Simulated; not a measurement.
Results of a calculation; reference values are marked as such.
Species: neutral actinium. Configuration: [Rn] 6d1 7s2.

Code: a radial shooting solver on a logarithmic mesh with Libxc functionals. Model: scalar-relativistic Kohn-Sham, r2SCAN, spin-unpolarised, spherical densities, finite nucleus; meta-GGA in the generalised Kohn-Sham scheme; Fermi nuclear charge, rms radius 5.6697 fm; hard spherical wall at 20 bohr.

Energy parts (hartree):
total: -25694.5352
kinetic: 29796.8738
electron-nucleus: -64679.8602
Hartree: 9633.6286
exchange-correlation: -445.1775

Orbitals (lengths in bohr, moments of r in powers of bohr; <r^-3> diverges for s and p1/2):
orbital,occ.,eigenvalue (hartree),<r^4>,<r^-3>
1s,2,-3936.363,2.336e-07,-
2s,2,-728.0017,0.00003249,-
2p,6,-611.5530,0.00002868,41320
3s,2,-182.0670,0.001147,-
3p,6,-149.3286,0.001339,9917
3d,10,-119.3290,0.001034,1131
4s,2,-45.55028,0.02367,-
4p,6,-34.80084,0.03239,2555
4d,10,-23.40601,0.04153,263.8
4f,14,-11.16804,0.05200,57.58
5s,2,-9.81033,0.4621,-
5p,6,-6.57224,0.7619,566.2
5d,10,-3.00802,1.698,46.47
6s,2,-1.53036,12.13,-
6p,6,-0.76627,29.53,88.24
6d,1,-0.07831,433.5,2.978
7s,2,-0.14821,715.8,-
7p,0,-0.03765,2720,7.545
7d,0,0.03598,33180,0.1557

The highest occupied level is 6d at -2.131 eV. Summed over all electrons, <r^2> = 112.5 bohr^2, which gives a Langevin (diamagnetic) susceptibility term of -89.1 x 10^-6 cm^3/mol. The density falls to 0.001 e/bohr^3 at r = 5.59 bohr. The electron density at the nucleus is 5.308e+06 e/bohr^3 (large components only). The pressure on the wall is 0.00000146 GPa.

The run behind this took 0.15 s (wall time) on one thread (processor not recorded).
